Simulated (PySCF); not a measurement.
Electrostatic solvation of a mixed set.

Computed with PySCF at wB97X-D/pcSseg-2, non-relativistic, each on one gas-phase PBE0-D3(BJ)/def2-TZVP geometry that isn't relaxed in the solvent. The solvent is an IEF-PCM continuum (cavity from Bondi-type radii × 1.2). Specific hydrogen bonds and non-electrostatic terms are outside this model.

Problem. Order them by E(solvent) − E(gas) in chloroform (ε = 4.711), most negative first (kcal/mol).
A. `[OH:1][CH2:2][c:3]1[cH:4][cH:5][o:6][cH:7]1` with H–O1–C2–C3 47°, O1–C2–C3–C4 -84°
B. `[CH3:1][O:2][c:3]1[cH:4][cH:5][o:6][cH:7]1` with C1–O2–C3–C4 -179°
C. `[OH:1][CH2:2][c:3]1[cH:4][cH:5][cH:6][o:7]1` with H–O1–C2–C3 -57°, O1–C2–C3–C4 -110°
D. `[CH3:1][O:2][c:3]1[cH:4][cH:5][cH:6][o:7]1` with C1–O2–C3–C4 174°
E. `FCCl`

Solution. A (-4.8), C (-4.4), B (-3.2), D (-2.8), E (-2.5).

```
   SMILES  charge  ΔE (kcal/mol)  polarisation term (kcal/mol)  HOMO shift (eV)  dipole gas (D)  dipole solvent (D)  atoms
OCc1ccoc1       0           -4.8                          -5.2            +0.08            1.63                1.93     13
OCc1ccco1       0           -4.4                          -4.8            +0.05            1.62                1.90     13
COc1ccoc1       0           -3.2                          -3.5            -0.03            0.98                1.17     13
COc1ccco1       0           -2.8                          -3.0            -0.07            1.10                1.31     13
     FCCl       0           -2.5                          -2.8            +0.07            1.91                2.26      5
```

The polarisation term is half the interaction of the solute with the induced surface charges.

The pairwise dispersion term of wB97X-D wasn't added to the energies; at a given geometry it leaves orbitals and properties as they are.

Timing: 10 timed runs behind this (wB97X-D/pcSseg-2 NMR shielding; inputs of 5 to 13 atoms) took 4.1 s to 1.9 min of wall time each (median 53 s), on one thread of various Arm Neoverse and Intel Xeon processors. The hosts were shared with other jobs, which can slow a run.
